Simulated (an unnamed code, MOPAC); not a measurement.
Si14H20 nanodot, neutral singlet in the gas phase. 

Z-matrix (Å, degrees):
```
Si
H 1 1.5113
Si 1 2.3553 2 109.02
H 3 1.5113 1 109.02 2 61.42
Si 3 2.3553 4 109.02 1 -119.25
H 5 1.5113 3 109.02 4 -61.42
Si 1 2.3554 2 109.02 3 -119.26
H 7 1.5113 1 109.02 2 -61.42
Si 7 2.3553 8 109.02 1 119.26
H 9 1.5113 7 109.02 8 61.42
Si 9 2.3553 10 109.02 7 -119.25
H 11 1.5113 9 109.02 10 -61.42
Si 11 2.3556 12 110.11 9 -120.38
H 13 1.5092 11 109.84 12 59.48
H 13 1.5092 14 108.29 11 119.94
Si 1 2.3556 2 110.11 3 120.38
H 16 1.5092 1 109.84 2 -59.48
H 16 1.5092 17 108.29 1 -119.94
Si 7 2.3556 8 110.11 9 120.38
H 19 1.5092 7 109.84 8 -59.48
H 19 1.5092 20 108.29 7 -119.94
Si 5 2.3556 6 110.11 3 -120.38
H 22 1.5092 5 109.84 6 59.48
H 22 1.5092 23 108.29 5 119.94
Si 3 2.3557 4 110.12 5 -120.37
H 25 1.5092 3 109.83 4 -59.50
H 25 1.5092 26 108.30 3 -119.94
Si 9 2.3557 10 110.12 7 120.37
H 28 1.5092 9 109.83 10 59.50
H 28 1.5092 29 108.30 9 119.94
Si 13 2.3561 14 109.74 15 119.76
H 31 1.5112 13 109.47 14 -59.42
Si 16 2.3561 17 109.74 18 -119.76
H 33 1.5112 16 109.47 17 59.42
```
Charge 0, spin multiplicity 1.

All levels are single points at this geometry (PBE-D3(BJ)/def2-SVP); Pople sets use spherical d functions. Orbital energies aren't observables, and empty levels follow the basis.

```tsv
level	HOMO (eV)	LUMO (eV)	gap (eV)	dipole (D)	vertical IE, Delta-SCF (eV)
PBE-D3(BJ)/def2-SVP in the unnamed code	-6.34	-1.91	4.43	0.00	7.99
PBE0-D3(BJ)/def2-SVP in the unnamed code	-7.34	-1.25	6.09	0.00	8.49
AM1 in MOPAC	-9.82	-1.57	8.25	0.00	–
PM3 in MOPAC	-8.61	-2.46	6.15	0.00	–
PM6 in MOPAC	-8.73	-1.94	6.79	0.00	–
PM7 in MOPAC	-9.72	-0.60	9.12	0.00	–
```

The unnamed code is a quantum-chemistry and plane-wave program.
